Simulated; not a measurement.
CH9FN2Si2 (`C[Si@@H](N)[Si@H](N)F`), relaxed with RKS PBE0-D4/def2-TZVP from a GFN2-xTB geometry. The force threshold is 0.005 eV/Å; the program also tests the step.

Total charge 0; spin multiplicity 1.

Start:

```xyz
15

C    -0.950   -1.963   -0.681
Si   -0.465   -0.127   -0.721
N    -1.692    0.663    0.212
Si    1.523    0.274    0.349
N     1.488    1.836    1.072
F     2.712    0.457   -0.737
H    -1.025   -2.334    0.337
H    -1.910   -2.129   -1.161
H    -0.218   -2.573   -1.201
H    -0.469    0.267   -2.152
H    -2.658    0.423    0.050
H    -1.615    1.655    0.370
H     2.112   -0.778    1.192
H     2.360    2.292    1.288
H     0.806    2.037    1.783
```

```json
{"step": "1", "energy (eV)": "-22629.1135", "largest force (eV/Å)": "1.462", "largest move (Å)": "0.000"}
{"step": "2", "energy (eV)": "-22629.2145", "largest force (eV/Å)": "0.422", "largest move (Å)": "0.161"}
{"step": "3", "energy (eV)": "-22629.2423", "largest force (eV/Å)": "0.333", "largest move (Å)": "0.069"}
{"step": "4", "energy (eV)": "-22629.2613", "largest force (eV/Å)": "0.213", "largest move (Å)": "0.200"}
{"step": "5", "energy (eV)": "-22629.2695", "largest force (eV/Å)": "0.483", "largest move (Å)": "0.146"}
{"step": "6", "energy (eV)": "-22629.2758", "largest force (eV/Å)": "0.579", "largest move (Å)": "0.198"}
{"step": "7", "energy (eV)": "-22629.3108", "largest force (eV/Å)": "0.370", "largest move (Å)": "0.200"}
{"step": "8", "energy (eV)": "-22629.3372", "largest force (eV/Å)": "0.167", "largest move (Å)": "0.200"}
{"step": "9", "energy (eV)": "-22629.3473", "largest force (eV/Å)": "0.211", "largest move (Å)": "0.169"}
{"step": "10 (rejected)", "energy (eV)": "-22629.3465", "largest force (eV/Å)": "0.714", "largest move (Å)": "0.194"}
{"step": "11", "energy (eV)": "-22629.3652", "largest force (eV/Å)": "0.099", "largest move (Å)": "0.097"}
{"step": "12", "energy (eV)": "-22629.3764", "largest force (eV/Å)": "0.105", "largest move (Å)": "0.097"}
{"step": "13", "energy (eV)": "-22629.3860", "largest force (eV/Å)": "0.308", "largest move (Å)": "0.144"}
{"step": "14", "energy (eV)": "-22629.3927", "largest force (eV/Å)": "0.271", "largest move (Å)": "0.105"}
{"step": "15", "energy (eV)": "-22629.3990", "largest force (eV/Å)": "0.235", "largest move (Å)": "0.124"}
{"step": "16", "energy (eV)": "-22629.4016", "largest force (eV/Å)": "0.391", "largest move (Å)": "0.112"}
{"step": "17", "energy (eV)": "-22629.4055", "largest force (eV/Å)": "0.267", "largest move (Å)": "0.039"}
{"step": "18", "energy (eV)": "-22629.4074", "largest force (eV/Å)": "0.112", "largest move (Å)": "0.038"}
{"step": "19", "energy (eV)": "-22629.4086", "largest force (eV/Å)": "0.023", "largest move (Å)": "0.036"}
{"step": "20", "energy (eV)": "-22629.4091", "largest force (eV/Å)": "0.021", "largest move (Å)": "0.041"}
{"step": "21", "energy (eV)": "-22629.4093", "largest force (eV/Å)": "0.023", "largest move (Å)": "0.039"}
{"step": "22", "energy (eV)": "-22629.4094", "largest force (eV/Å)": "0.019", "largest move (Å)": "0.019"}
{"step": "23", "energy (eV)": "-22629.4095", "largest force (eV/Å)": "0.010", "largest move (Å)": "0.010"}
{"step": "24", "energy (eV)": "-22629.4095", "largest force (eV/Å)": "0.006", "largest move (Å)": "0.004"}
{"step": "25", "energy (eV)": "-22629.4095", "largest force (eV/Å)": "0.003", "largest move (Å)": "0.001"}
```

End:

```xyz
15

C    -0.963   -1.811   -0.137
Si   -0.429   -0.187   -0.893
N    -1.544    1.038   -0.373
Si    1.632    0.521   -0.030
N     1.345    0.823    1.620
F     2.110    1.828   -0.854
H    -0.961   -1.749    0.953
H    -1.969   -2.085   -0.468
H    -0.286   -2.615   -0.436
H    -0.353   -0.369   -2.378
H    -2.532    0.840   -0.427
H    -1.374    1.990   -0.660
H     2.780   -0.419   -0.124
H     2.079    0.979    2.292
H     0.465    1.215    1.915
```

Hardware: 2 threads of an AMD EPYC 7R13 on a shared host and a share of an NVIDIA H100 80 GB. Wall time 37 s, peak host memory 0.94 GiB.
